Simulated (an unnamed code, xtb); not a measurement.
One start, two levels: SnBr3 (intended: SMILES [Br][Sn]([Br])[Br]), bond Sn1-Br4 stretched by 0.5 A.

```xyz
4

Sn    -0.1392     0.1270     0.8097
Br     1.4412    -1.9390     0.5098
Br    -2.3828    -0.5443    -0.3342
Br     1.0809     2.3563    -0.9854
```
Charge 0, spin multiplicity 2.

With GFN2-xTB in xtb 6.7.1 the first stationary point (minimum) lies 26.33 kJ/mol below the start; the intended bonds are there; point group C3v.

Problem. What does PBE0/def2-TZVP with def2 ECPs, unrestricted (unnamed code) give from the same start?

Solution. The same connectivity: the first stationary point (minimum) lies 97.1 kJ/mol below the start; the intended bonds are there; point group C3v.
Bonds (Å): Sn1–Br2 2.493, Sn1–Br3 2.493, Sn1–Br4 2.493; angles (°): Br2–Sn1–Br3 108.6, Br2–Sn1–Br4 108.6, Br3–Sn1–Br4 108.6. Spin–orbit coupling is left out, which matters for heavy atoms.
GFN2-xTB: This xTB method has no spin polarisation; the multiplicity only sets the occupations.
PBE0: <S²> = 0.75. Bonds are judged by distance (1.2 times the sum of covalent radii, 1.32 for bridging hydrogen, 1.5 where pieces are held stiffly; atoms across a flat four-ring of two O, N, S or halogen bridges, and doubly bridged s-block atoms, are not joined).
